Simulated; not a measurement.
Excited configurations of Es38+: one electron is placed in a higher orbital outside [Kr] 4d10 4f14. The ground configuration is [Kr] 4d10 4f14 5s1. Method: scalar-relativistic Kohn-Sham, r2SCAN, spin-unpolarised, spherical densities, finite nucleus; meta-GGA in the generalised Kohn-Sham scheme; Fermi nuclear charge, rms radius 5.85 fm (estimated from 0.836 A^(1/3) + 0.57 fm); computed with a radial shooting solver on a logarithmic mesh with Libxc functionals. Excitation = E - E(ground); binding = E(ion) - E, where the ion is the core of charge +39; n* = 39/sqrt(2 binding) in atomic units. These energies are relativistic, and a one-electron ion of charge +39 with no core already has n* below n in this formula (scalar-relativistic equation, point nucleus: 5p 4.979, 5d 4.990, 5f 4.994, 6s 5.964, 6f 5.993, 7s 6.963, 7d 6.988). The quantum defect is therefore taken as that value minus n*, so that it holds no relativistic shift of the bare ion.

| outer orbital | excitation (eV) | binding (eV) | n* | quantum defect | eigenvalue (eV) |
|---|---|---|---|---|---|
| 5p | 178.89 | 1357.3 | 3.905 | 1.074 | -1339.5 |
| 5d | 352.37 | 1183.8 | 4.181 | 0.809 | -1166.9 |
| 5f | 522.99 | 1013.2 | 4.519 | 0.475 | -996.56 |
| 6s | 595.93 | 940.26 | 4.691 | 1.272 | -929.82 |
| 6f | 859.64 | 676.56 | 5.531 | 0.463 | -666.91 |
| 7s | 899.00 | 637.20 | 5.699 | 1.264 | -630.26 |
| 7d | 1000.7 | 535.46 | 6.217 | 0.771 | -528.99 |

The Delta-SCF ionisation energy is 1536.2 eV (NIST Atomic Spectra Database: 1530 eV, theoretical). Self-interaction in the functional shifts the binding energies and quantum defects, so they are the method's values and not measured ones. Spin polarisation and multiplet splitting are left out, so open shells lie too high by an amount that depends on their filling.

Beside tabulated values, note that spin-unpolarised runs miss the spin-polarisation part of the exchange energy of open shells, and scalar-relativistic runs lack spin-orbit coupling.

Time and hardware: 9 timed runs behind this took 0.14 to 0.16 s of wall time each (median 0.15 s), on one thread (processor not recorded).
